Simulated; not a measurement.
Reactions of C2H7NSi (`NC=C[SiH3]`).

Isolated molecules relaxed with PBE0-D4/def2-TZVP; ΔE leaves out vibrations. CCSD(T)/CBS adds triple-zeta CCSD(T) − MP2 to the extrapolated MP2 energy (def2 sets, frozen cores). This one scheme is used for every species, atoms too. Double bonds are as drawn, so ΔE can hold a change between cis and trans. Open shells (•) are unrestricted, without spin–orbit coupling. Spin–orbit coupling would lower the free atoms: a little for C, Si. Elements past krypton have def2 core potentials. Bonds to I are less sure, by a few kJ/mol each and by 10 to 20 or more in all where they break to atoms, as the def2 sets lack core-valence functions. One conformer a species, not always the lowest.

(1) Order these by ΔE at CCSD(T)/CBS, lowest first. (An estimate is asked.)
A. `N/C=C/[SiH3]` + CH₃OH → `CO/C=C/N` + SiH₄
B. `N/C=C/[SiH3]` + HI → `[SiH3]/C=C/I` + NH₃
C. `N/C=C/[SiH3]` → `C=C[SiH2]N`
D. `N/C=C/[SiH3]` → `C=C(N)[SiH3]`
E. `N/C=C/[SiH3]` → `CN(C)[SiH]`
F. `N/C=C/[SiH3]` → `C=NC[SiH3]`
G. `N/C=C/[SiH3]` → 2 C• + 7 H• + N• + Si•
H. `N/C=C/[SiH3]` → `C=N[SiH2]C`

Largest T1 diagnostic: 0.015, for `CN(C)[SiH]`.

Answers

(1) C (-0.84 eV), H (-0.57 eV), B (0.00 eV), D (+0.18 eV), E (+0.28 eV), F (+0.51 eV), A (+0.85 eV), G (+41.18 eV).

Wall-clock times of runs on species here (2 to 12 atoms): PBE0-D4/def2-TZVP relaxation (12 runs), 2 to 64 s each; PBE0-D4/def2-TZVP vibrational analysis (11 runs), 3.6 s to 5.3 min each. They ran on 2 to 4 threads of various AMD EPYC, Arm Neoverse and Intel Xeon processors (where recorded). Some hosts were shared with other jobs. The program was a development build.
